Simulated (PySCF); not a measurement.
Al(SeMe2)F3, C2H6AlF3Se.
Structure used (PBE0-D3(BJ)/def2-SVP), in Å, numbered top down from 1:
```
atom  x, y, z in Å
Al1    0.6176    0.8744   -1.6190
Se2    0.5148    0.6104    0.8798
C3     0.8929   -1.2918    0.7543
C4    -1.4257    0.5097    0.9057
H5     0.3090   -1.7004   -0.0803
H6     0.6507   -1.7784    1.7070
H7     1.9655   -1.3828    0.5391
H8    -1.7468   -0.0820    0.0389
H9    -1.7572    0.0688    1.8538
H10   -1.7967    1.5391    0.8163
F11    2.2219    0.5471   -1.9260
F12    0.0354    2.4105   -1.8849
F13   -0.4508   -0.3768   -1.9626
```

Level of theory: delta-SCF UKS SCAN, pcX-2 on the ionised atom, pcseg-1 elsewhere, spin-free X2C in PySCF. The ground state was rerun for each ionised atom, in the same mixed basis as its hole state.

| ionised atom | basis functions | E(ground) (Eh) | E(ionised) (Eh) |
| --- | --- | --- | --- |
| C3 | 176 | -3046.01434 | -3035.28259 |
| F11 | 176 | -3046.06043 | -3020.65646 |
| Al1 | 187 | -3046.06388 | -2988.44602 |

Problem. What are the 1s binding energies?

Solution. E(ionised) − E(ground), at 27.2114 eV a hartree:

```
atom                     environment  difference (Eh)  binding energy (eV)
  C3     carbon bonded to Se and 3 H         10.73175               292.03
 F11           fluorine bonded to Al         25.40397               691.28
 Al1  aluminium bonded to 3 F and Se         57.61786              1567.86
```

Problem. How much do the ground-state energies differ, and what would follow from using one of them for all holes?

Solution. They run from -3046.0639 Eh (core basis on Al1) to -3046.0143 Eh (on C3), 0.0496 Eh or 1.35 eV apart, for one and the same state in different bases and grids. Pairing the ion of C3 with the ground state of Al1 would put its binding energy 1.35 eV too high.

Only 1s holes are shown. One atom of each set of topologically equivalent atoms was ionised and stands for the set; in this conformer not all members are related by symmetry, and their own values weren't computed. Geometry: PBE0-D3(BJ)/def2-SVP; no solvent, vibrations or thermal averaging.

The run took 33 s of wall time on an Arm Neoverse V1 with one thread, shared host with 32 logical CPUs at a one-minute load of 22, and the process peaked at 0.63 GiB of memory.
